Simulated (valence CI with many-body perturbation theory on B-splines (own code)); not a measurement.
# Cm⁶⁵⁺: calculated level list

Method: configuration interaction combined with many-body perturbation theory (CI+MBPT): three valence electrons over a frozen Dirac-Fock core [Ar] 3d10, radial functions for each j: 9 s, 9 p, 8 d, 6 f, 3 g, 1 h, with the one-electron correlation potential Σ1, the two-electron term Σ2, the three-electron term Σ3, Breit, model QED; selected CI, second order for the rest, scaled by the run's own slope (own B-spline code, finite nucleus).

The last digits are not significant, and no measured levels were compared; by estimate large intervals hold to a few tenths of a per cent, small ones and those within an open d or f shell to about a per cent.

Levels 1 to 36 of 36, with energies above the lowest level, (4s^2 4p1/2) J=1/2. "Leading %" is the weight of the configuration and term that name the level; weights of strongly mixed levels are sums over their largest components and can fall short. In the jj column 3d3/2^4 stands for four electrons in 3d with j = 3/2. Lifetimes count E1, E2, E3, M1 and M2 decay at the calculated energies, and are blank where another channel may lead or the interval is too uncertain; long ones can be off by a factor of two.

```
No.  Configuration  Term    J  E (Ry)  Leading %              Leading jj  Lifetime      g
  1         4s2 4p   2P°  1/2   0.000        100      4s^2 4p1/2 (100 %)            0.651
  2         4s 4p2    4P  1/2  11.766         49      4s 4p1/2^2 (100 %)   12.4 ps  2.063
  3         4s2 4p   2P°  3/2  29.333         99       4s^2 4p3/2 (99 %)   1.22 ns  1.324
  4         4s 4p2    4P  3/2  39.561         88  4s 4p1/2 4p3/2 (100 %)   16.9 ps  1.626
  5         4s 4p2    2D  5/2  40.506         63   4s 4p1/2 4p3/2 (99 %)   28.9 ps  1.332
  6         4s 4p2    2D  3/2  41.735         57   4s 4p1/2 4p3/2 (95 %)    264 fs  1.007
  7         4s 4p2    2P  1/2  41.925         68   4s 4p1/2 4p3/2 (99 %)    151 fs  1.289
  8         4s2 4d    2D  3/2  47.264         95       4s^2 4d3/2 (95 %)    109 fs  0.801
  9         4s2 4d    2D  5/2  52.980         98       4s^2 4d5/2 (98 %)    957 fs  1.194
 10            4p3   2P°  3/2  53.424         46    4p1/2^2 4p3/2 (94 %)    365 fs  1.312
 11       4s 4p 4d   4F°  3/2  56.586         76   4s 4p1/2 4d3/2 (98 %)   3.34 ps  0.511
 12       4s 4p 4d   4F°  5/2  57.485         40   4s 4p1/2 4d3/2 (99 %)   11.1 ps  1.017
 13       4s 4p 4d   4D°  1/2  58.869         54  4s 4p1/2 4d3/2 (100 %)    115 fs  0.418
 14       4s 4p 4d   2P°  3/2  59.134         31   4s 4p1/2 4d3/2 (95 %)   97.4 fs  1.250
 15       4s 4p 4d   4P°  5/2  63.346         39  4s 4p1/2 4d5/2 (100 %)    982 fs  1.358
 16       4s 4p 4d   4F°  7/2  64.066         38   4s 4p1/2 4d5/2 (98 %)   1.18 ps  1.234
 17       4s 4p 4d   2F°  5/2  64.694         51   4s 4p1/2 4d5/2 (98 %)   1.06 ps  1.032
 18       4s 4p 4d   2P°  3/2  64.866         39   4s 4p1/2 4d5/2 (96 %)    653 fs  1.113
 19         4s 4p2    4P  5/2  69.419         63       4s 4p3/2^2 (99 %)    586 fs  1.443
 20         4p2 4d    2D  3/2  70.094         42    4p1/2^2 4d3/2 (99 %)   3.38 ps  0.782
 21         4s2 4f   2F°  5/2  71.208         99       4s^2 4f5/2 (99 %)   1.51 ps  0.849
 22         4s 4p2    2S  1/2  71.214         68       4s 4p3/2^2 (99 %)    212 fs  1.951
 23         4s 4p2    2P  3/2  71.546         59       4s 4p3/2^2 (99 %)    103 fs  1.192
 24         4s2 4f   2F°  7/2  73.086         98       4s^2 4f7/2 (98 %)   2.14 ps  1.136
 25         4p2 4d    2D  5/2  76.697         35    4p1/2^2 4d5/2 (97 %)   1.01 ps  1.189
 26       4s 4p 4f    4G  5/2  81.490         66   4s 4p1/2 4f5/2 (99 %)   1.22 ps  0.704
 27       4s 4p 4f    4G  7/2  82.236         40   4s 4p1/2 4f5/2 (97 %)   1.38 ps  0.995
 28            4p3   4S°  3/2  82.309         54    4p1/2 4p3/2^2 (98 %)    113 fs  1.445
 29            4p3   2D°  5/2  82.443         92    4p1/2 4p3/2^2 (92 %)    166 fs  1.181
 30       4s 4p 4f    2D  5/2  82.717         29   4s 4p1/2 4f5/2 (98 %)   1.30 ps  1.060
 31       4s 4p 4f    4F  3/2  82.772         49   4s 4p1/2 4f5/2 (99 %)   1.08 ps  0.645
 32            4p3   2P°  1/2  83.302         94    4p1/2 4p3/2^2 (94 %)    143 fs  0.656
 33       4s 4p 4f    4D  7/2  83.526         38   4s 4p1/2 4f7/2 (99 %)   2.29 ps  1.220
 34       4s 4p 4f    2G  9/2  84.296         40   4s 4p1/2 4f7/2 (99 %)   2.50 ps  1.182
 35       4s 4p 4f    2G  7/2  84.554         44   4s 4p1/2 4f7/2 (98 %)   2.10 ps  1.055
 36       4s 4p 4f    2D  5/2  84.713         42   4s 4p1/2 4f7/2 (95 %)   1.63 ps  1.062
```

The ionisation energy to 4s2 1S_0 of the next ion comes out as 4884.1 eV (NIST: 4880 ± 30 eV (theoretical)). All 36 levels together are meant to be complete up to 86.083 Ry.

Timing: a run of the calculation behind this needed 58 s (wall time) on one thread of Arm Neoverse N1. The host was shared, so the time is rough.
